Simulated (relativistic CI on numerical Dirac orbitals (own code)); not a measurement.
**Mc I: what numerical and physical settings do to a radial Dirac CI calculation**

Reference input:

```
atom Mc  Z=115  charge=0  electrons=115
nucleus A=290  rms_radius_fm=6.1036
hamiltonian dirac-coulomb  breit=on  qed=on  c_scale=1
orbitals kli  potential=per-configuration
slater_scale 1
correlation none
mixing on
grid step=0.0125 r_max=323.6
scf mixing=0.4 start=green max_iterations=150 tolerance=2e-08 node_fill=0.05
configurations
  [Rn] 5f14 6d10 7s2 7p3
  [Rn] 5f14 6d10 7s2 7p2 7d
end
```

Computed lowest total energy -50796.92926 Ha, first excitation 26562.5 cm⁻¹, 26 SCF steps. Runs with settings changed; * marks those that are bad on purpose:

```csv
Changed,Outcome,Lowest level,ΔE (Ha),First excitation (cm⁻¹),SCF steps,Message
iteration limit 30,converged,7p³ ²P°3/2,0,26562.5,26,
start potential bare,converged,7p³ ²P°3/2,4.18e-09,26562.5,58,
"Breit term off, QED terms off",converged,7p³ ²P°3/2,-151,26384.0,26,
SCF mixing 0.05,converged,7p³ ²P°3/2,-2.08e-08,26562.5,44,
nuclear radius 6103.5726 fm *,converged,7p³ ⁴S°3/2,30300,9398.6,26,
Slater scale 0 *,converged,7p³ ²P°3/2,-0.00283,25146.0,26,
```

With so few configurations and no correlation, terms lie too far apart (by 10 to 50 % near neutrality), their order can be wrong, and levels of other configurations are missing.
